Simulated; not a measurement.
Effect of the nuclear size on the hassium ion Hs3+, [Rn] 5f14 6d4 7s1. Calculated with a radial shooting solver on a logarithmic mesh with Libxc functionals: Dirac Kohn-Sham, PBE, spin-unpolarised, spherical densities, finite nucleus; open shells fill j = l - 1/2 first; Fermi nuclear charge, rms radius 5.97 fm. The rms radius is varied about that value; shifts are against it.

| rms radius (fm) | total energy shift (eV) | density at nucleus (e/bohr^3) | 1s1/2 shift (meV) | 2s1/2 shift (meV) | 5p1/2 shift (meV) | 6s1/2 shift (meV) | 6p1/2 shift (meV) | 7s1/2 shift (meV) | 7p1/2 (empty) shift (meV) |
|---|---|---|---|---|---|---|---|---|---|
| 5.3401 | -352 | 2.701e+07 | -128000 | -26000 | -73.7 | -115 | -11.7 | -17.9 | -0.949 |
| 5.7339 | -131 | 2.544e+07 | -47800 | -9690 | -27.6 | -43.1 | -4.39 | -6.70 | -0.356 |
| 5.9666 | 0 | 2.46e+07 | 0.000 | 0.000 | 0.000 | 0.000 | 0.000 | 0.000 | 0.000 |
| 6.3007 | 190 | 2.349e+07 | 69100 | 14000 | 40.0 | 62.3 | 6.38 | 9.69 | 0.518 |
| 7.0048 | 596 | 2.148e+07 | 217000 | 43900 | 126 | 195 | 20.1 | 30.3 | 1.64 |

Slopes of the eigenvalues against <r^2> in GHz/fm^2, as finite differences over the two radii next to the reference (eigenvalue slopes, not the field-shift constants of lines): 1s1/2 4140000, 2s1/2 840000, 5p1/2 2400, 6s1/2 3740, 6p1/2 382, 7s1/2 581, 7p1/2 (empty) 31.0.

Time and hardware: 5 timed runs behind this took 0.32 to 0.33 s of wall time each (median 0.32 s), on one thread (processor not recorded).
